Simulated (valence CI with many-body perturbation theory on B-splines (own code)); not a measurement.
Results of a calculation; reference values are marked as such.
Mt103+: what the settings do

Level of theory: configuration interaction combined with many-body perturbation theory (CI+MBPT): four valence electrons over a frozen Dirac-Fock core [He], radial functions for each j: 6 s, 6 p, 5 d, 3 f, 1 g, with the one-electron correlation potential Σ1 (screened to all orders), the two-electron term Σ2, the three-electron term Σ3, Breit, model QED; selected single and double excitations, second order for the rest, scaled by the run's own slope (own B-spline code, finite nucleus).

No measured spectrum was set against this ion. As an estimate, large intervals hold to a few tenths of a per cent, small ones and those within an open d or f shell to about a per cent.

The reference run has the lowest level (2s^2 2p1/2^2) J=0 and an ionisation energy of 48549.9 eV. Its largest variational space holds 7325 state functions.

Levels are named by their leading jj configuration (3d3/2^4 stands for four electrons in 3d with j = 3/2), which in mixed levels can hold well under half, so a name can repeat and another be missing. Letters in brackets count levels of one name in rising energy.

Changed runs:
A. Breit term on → off; QED terms on → off; box radius (bohr) 0.56123 → 0.85
B. logarithmic knot step 0.27 → 0.33
C. highest l in the core sums 6 → 4
D. scale of Σ2 1 → 3 (bad on purpose)

Excitation energies of the reference run in eV, and shifts in cm⁻¹:

```csv
Level,Reference,A,B,C,D
(2s^2 2p1/2 2p3/2) J=1,9635,+1066212,-24,+22,+1830
(2s^2 2p1/2 2p3/2) J=2,9645,+1286548,-25,+22,+2409
(2s 2p1/2^2 2p3/2) J=2,10187,+1109548,-32,-9.1,-9005
(2s 2p1/2^2 2p3/2) J=1,10345,+981957,-32,-9.1,-12405
(2s^2 2p3/2^2) J=2,19392,+2098129,-51,+44,+2067
(2s^2 2p3/2^2) J=0,19508,+1847235,-52,+44,+2937
(2s 2p1/2 2p3/2^2) J=2 [a],19801,+2069082,-52,+13,-3019
(2s 2p1/2 2p3/2^2) J=3,19839,+2463214,-56,+13,-4286
(2s 2p1/2 2p3/2^2) J=0,19988,+1834010,-52,+13,-2546
(2s 2p1/2 2p3/2^2) J=2 [b],20021,+2219313,-55,+13,-7690
(2s 2p1/2 2p3/2^2) J=1 [a],20024,+2030454,-55,+13,-9161
(2s 2p1/2 2p3/2^2) J=1 [b],20029,+2038625,-56,+13,-5658
Ionisation energy (eV),48549.9,+203.7,-0.0005,+0.0042,+0.44
```

Timing: 5 timed runs behind this took 3.9 to 4.3 s of wall time each (median 4.1 s), on one thread of Intel Xeon 6975P-C (Granite Rapids). The hosts were shared with other jobs.
